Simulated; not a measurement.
Question: Species: neutral tennessine. Configuration: [Rn] 5f14 6d8 7s2 7p5 7d2 (a chosen configuration; the ground configuration is not known). All-electron calculation, scalar-relativistic Kohn-Sham, exchange-only PBE, spin-polarised, spherical densities, point nucleus; open shells are filled with parallel spins first (spin-orbit coupling, left out, can overturn this in heavy ions). Program: a radial shooting solver on a logarithmic mesh with Libxc functionals. Some entries of the table are withheld. Estimate them.

orbital  occ.  eigenvalue (eV)  <r^2> (bohr^2)  <1/r> (bohr^-1)
1s up       1        -220281.0       0.0001160            222.6
1s down     1        -220281.0       0.0001160            222.6
2s up       1        -45984.15        0.001682            52.08
2s down     1        -45984.01        0.001682            52.08
2p up       3        -32822.83        0.001901            33.36
2p down     3        -32822.69        0.001901            33.36
3s up       1        -12465.49         0.01113            18.04
3s down     1        -12465.42         0.01113            18.04
3p up       3        -8988.485         0.01423            13.09
3p down     3        -8988.414         0.01423            13.09
3d up       5        -7173.918         0.01229            11.66
3d down     5        -7173.806         0.01229            11.66
4s up       1        -3664.315         0.04979            7.782
4s down     1        -3664.178         0.04979            7.781
4p up       3        -2546.716         0.06632            5.983
4p down     3        -2546.598         0.06632            5.983
4d up       5        -1858.030         0.07176            5.321
4d down     5        -1857.891         0.07176            5.321
4f up       7        -1243.216         0.06412            4.943
4f down     7        -1243.082         0.06411            4.943
5s up       1        -1016.136          0.1890            3.684
5s down     1        -1015.840          0.1890            3.684
5p up       3        -641.1002          0.2643            2.891
5p down     3        -640.8376          0.2643            2.890
5d up       5        -385.6225          0.3347            2.477
5d down     5        -385.3546          0.3345            2.477
6s up       1        -225.5693          0.7363            1.721
6s down     1        -224.7028          0.7334            1.725
5f up       7        -155.2736          0.4503            2.067
5f down     7        -154.8649          0.4487            2.070
6p up       3        -117.7513           1.154            1.306
6p down     3        -116.2159           1.150            1.310
6d up       5         -44.2709           1.928           0.9912
6d down     3         -42.4398           1.929           0.9921
7s up       1         -35.4991           3.454              (1)
7s down     1         -33.8499           3.463              (2)
7p up       3         -12.6896           7.015           0.5074
7p down     2         -11.1699           7.022           0.5072
7d up       2          -1.1225           35.65           0.2362

Answer: 
(1) 7s up <1/r> (bohr^-1): 0.7426
(2) 7s down <1/r> (bohr^-1): 0.7405

Cost: the run behind this took 0.45 s (wall time) on one thread (processor not recorded).
